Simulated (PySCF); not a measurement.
Atoms are numbered as in `[CH2:1]=[C:2]([SiH2:3]/[N:4]=[CH:5]\[CH3:6])[CH:7]1[CH2:8][CH2:9]1`. Each H is labelled by its parent atom. Ha(C8), Ha(C9) are cis to C2 on the ring; Ha(C1) is cis to Si3; Hb(C8), Hb(C9) are trans to C2 on the ring; Hb(C1) is trans to Si3.

GIAO PBE0/pcSseg-1 shifts (PySCF, gas phase, non-relativistic, equivalent atoms averaged), each against references optimised in the same way as the molecule (TMS, NH3).

On the GFN2-xTB geometry: C5 180.9, C2 154.6, C1 132.5, C6 29.4, C7 24.8, C8/C9 8.3, Si3 -64.5, N4 374.4, H(C5) 8.91, Hb(C1) 6.28, H(Si3) 5.27, Ha(C1) 5.21, H(C6) 2.05, H(C7) 1.70, Hb(C8)/Hb(C9) 0.78, Ha(C8)/Ha(C9) 0.64 ppm.

Q: What changes on the PBE0-D3(BJ)/def2-SVP geometry?

A: 
```json
{"atoms": "C5", "δ (ppm)": "182.2", "change": "+1.3"}
{"atoms": "C2", "δ (ppm)": "151.9", "change": "-2.7"}
{"atoms": "C1", "δ (ppm)": "138.5", "change": "+6.0"}
{"atoms": "C6", "δ (ppm)": "29.0", "change": "-0.4"}
{"atoms": "C7", "δ (ppm)": "22.6", "change": "-2.2"}
{"atoms": "C8/C9", "δ (ppm)": "7.8", "change": "-0.5"}
{"atoms": "Si3", "δ (ppm)": "-62.8", "change": "+1.7"}
{"atoms": "N4", "δ (ppm)": "376.3", "change": "+1.9"}
{"atoms": "H(C5)", "δ (ppm)": "8.71", "change": "-0.20"}
{"atoms": "Hb(C1)", "δ (ppm)": "6.34", "change": "+0.06"}
{"atoms": "H(Si3)", "δ (ppm)": "4.99", "change": "-0.28"}
{"atoms": "Ha(C1)", "δ (ppm)": "6.48", "change": "+1.27"}
{"atoms": "H(C6)", "δ (ppm)": "2.01", "change": "-0.04"}
{"atoms": "H(C7)", "δ (ppm)": "1.53", "change": "-0.17"}
{"atoms": "Hb(C8)/Hb(C9)", "δ (ppm)": "0.73", "change": "-0.05"}
{"atoms": "Ha(C8)/Ha(C9)", "δ (ppm)": "0.68", "change": "+0.04"}
```

Part of each change is the reference's own: σ(TMS, C) goes from 186.9 to 184.4 ppm, σ(TMS, Si) goes from 349.2 to 352.0 ppm, σ(NH3, N) goes from 267.7 to 265.7 ppm, σ(TMS, H) goes from 31.72 to 31.27 ppm.

Bonds between heavy atoms that differ most (equivalent bonds averaged): Si3–N4 1.715 → 1.747 Å, N4–C5 1.248 → 1.263 Å, C1–C2 1.330 → 1.343 Å, C2–Si3 1.890 → 1.881 Å, C2–C7 1.475 → 1.485 Å. Mean change of bonds to hydrogen: C–H +0.014 Å, Si–H +0.029 Å. The two structures also differ in conformation, which adds to the changes.

Timing: of two timed runs behind this (PBE0/pcSseg-1 NMR shielding; inputs of 22 atoms), the shorter needed 35 s of wall time and the longer 2.4 min, on one thread of Arm Neoverse V2 or Intel Xeon at 2.5 GHz. The hosts were shared with other jobs, which can slow a run.
